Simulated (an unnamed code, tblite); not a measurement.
Series [CuL2]+: vertical IE (eV) at several levels, gas phase, relaxed structures; the unnamed code, xTB through tblite. Raw xTB energies of ions are shifted by several eV. Names give formal oxidation states. A dash marks a value that wasn't run or was left out as unsound. The structures are stationary points that may keep the symmetry of their start. Remarks come from the PBE and PBE0 runs and from stability tests at other levels; not every state was tested. HOMO above LUMO (over both spins in singlets and doublets, within one spin in higher multiplets; at PBE or PBE0), or a gap under 0.15 eV within one spin, warns that the state may not be the lowest or that an electron is smeared out.

```csv
species,state,geometry,GFN2-xTB,PBE-D4/def2-TZVP,r2SCAN-D4/def2-TZVP,PBE0-D4/def2-TZVP,remarks
[Cu(N2)2]+ (CuN4⁺),singlet to doublet,PBE-D4/def2-SVP,20.72,17.38,17.19,17.04,–
[Cu(CO)2]+ (CuC2O2⁺),singlet to doublet,B3LYP-D4/def2-SVP,21.00,17.23,17.06,16.89,–
[Cu(H2O)2]+ (CuO2H4⁺),singlet to doublet,PBE0-D4/def2-TZVP,–,15.35,15.23,15.23,–
[Cu(C2H2)2]+ (C4H4Cu⁺),singlet to doublet,B3LYP-D4/def2-SVP,20.18,15.44,15.44,15.63,gap within one spin near zero at PBE or PBE0 (+2 doublet)
```

Q: Estimate the rows for [Cu(NH3)2]+ (CuN2H6⁺) (singlet to doublet, PBE0-D4/def2-TZVP geometry); [Cu(PH3)2]+ (CuP2H6⁺) (singlet to doublet, PBE-D4/def2-SVP geometry).

A: 
| species | state | geometry | GFN2-xTB | PBE-D4/def2-TZVP | r2SCAN-D4/def2-TZVP | PBE0-D4/def2-TZVP |
| --- | --- | --- | --- | --- | --- | --- |
| [Cu(NH3)2]+ (CuN2H6⁺) | singlet to doublet | PBE0-D4/def2-TZVP | 18.77 | 14.66 | 14.40 | 14.32 |
| [Cu(PH3)2]+ (CuP2H6⁺) | singlet to doublet | PBE-D4/def2-SVP | 18.17 | 14.69 | 14.56 | 14.55 |

Over the 5 species that have every level, the mean is 19.77 at GFN2-xTB, 15.88 at PBE-D4/def2-TZVP, 15.73 at r2SCAN-D4/def2-TZVP, 15.69 at PBE0-D4/def2-TZVP.

Timing: PBE0-D4/def2-TZVP relaxation in the unnamed code (2 runs, 7 to 9 atoms), 6 to 18 s each on 2 to 4 threads. The hosts were shared with other jobs. The unnamed code was a development build.
